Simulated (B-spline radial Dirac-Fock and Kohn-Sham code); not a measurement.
Level of theory: Dirac-Fock energy differences between relaxed states, corrected for Breit and QED terms; a radial atomic solver. Correlation energy is missing from these numbers.

Question: Identify the element and charge state from the binding energies below (tabulated ground configuration; the least bound level is included).

```tsv
level	binding energy (eV)
2s	27166.4
2p1/2	26311.0
3p1/2	8976.2
3d3/2	7322.8
4s	4420.3
4p3/2	3880.0
4d	3598.2
```

Answer: Am⁵⁸⁺: Z = 95 with 37 electrons, [Kr] 4d1.

Question: An atom or ion in its tabulated ground configuration has these computed binding energies (the last is its least bound level). Which is it?

```csv
level,binding energy (eV)
L2,20171.9
L3,17585.8
M1,7491.0
M2,7190.4
M3,6571.1
M4,6106.0
M5,5975.7
```

Answer: At⁵⁷⁺: Z = 85 with 28 electrons, [Ar] 3d10.
